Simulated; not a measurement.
Results of a calculation; reference values are marked as such.
Isoelectronic series with 27 electrons, all held in the configuration [Ar] 3d9, which need not be the ground one along the series. Code: a radial shooting solver on a logarithmic mesh with Libxc functionals. Model: Dirac Kohn-Sham, PBE, spin-unpolarised, spherical densities, finite nucleus; open shells fill j = l - 1/2 first; Fermi nuclear charge, rms radius of each element as measured or else 0.836 A^(1/3) + 0.57 fm. Total energies (hartree) and mean radii <r> (bohr) (* marks an orbital that is empty in some or all of the ions):

[
 {"ion": "Th63+", "E (hartree)": "-22917.2382", "4s1/2*": "0.2897", "3d5/2": "0.1384", "3d3/2": "0.1335", "3p3/2": "0.1554"},
 {"ion": "U65+", "E (hartree)": "-24145.0686", "4s1/2*": "0.2805", "3d5/2": "0.1347", "3d3/2": "0.1298", "3p3/2": "0.1512"},
 {"ion": "Pu67+", "E (hartree)": "-25417.6970", "4s1/2*": "0.2717", "3d5/2": "0.1312", "3d3/2": "0.1262", "3p3/2": "0.1472"},
 {"ion": "Cm69+", "E (hartree)": "-26737.5910", "4s1/2*": "0.2632", "3d5/2": "0.1279", "3d3/2": "0.1228", "3p3/2": "0.1434"},
 {"ion": "Cf71+", "E (hartree)": "-28105.4825", "4s1/2*": "0.2551", "3d5/2": "0.1248", "3d3/2": "0.1195", "3p3/2": "0.1397"},
 {"ion": "Fm73+", "E (hartree)": "-29524.0590", "4s1/2*": "0.2474", "3d5/2": "0.1218", "3d3/2": "0.1164", "3p3/2": "0.1363"},
 {"ion": "No75+", "E (hartree)": "-30996.1908", "4s1/2*": "0.2399", "3d5/2": "0.1189", "3d3/2": "0.1135", "3p3/2": "0.1329"},
 {"ion": "Rf77+", "E (hartree)": "-32523.8560", "4s1/2*": "0.2327", "3d5/2": "0.1161", "3d3/2": "0.1106", "3p3/2": "0.1297"},
 {"ion": "Sg79+", "E (hartree)": "-34111.1446", "4s1/2*": "0.2258", "3d5/2": "0.1135", "3d3/2": "0.1079", "3p3/2": "0.1267"},
 {"ion": "Hs81+", "E (hartree)": "-35761.2928", "4s1/2*": "0.2191", "3d5/2": "0.1110", "3d3/2": "0.1053", "3p3/2": "0.1237"},
 {"ion": "Ds83+", "E (hartree)": "-37475.8472", "4s1/2*": "0.2126", "3d5/2": "0.1086", "3d3/2": "0.1028", "3p3/2": "0.1209"}
]

Cost: 11 timed runs behind this took 0.05 to 0.06 s of wall time each (median 0.06 s), on one thread (processor not recorded).
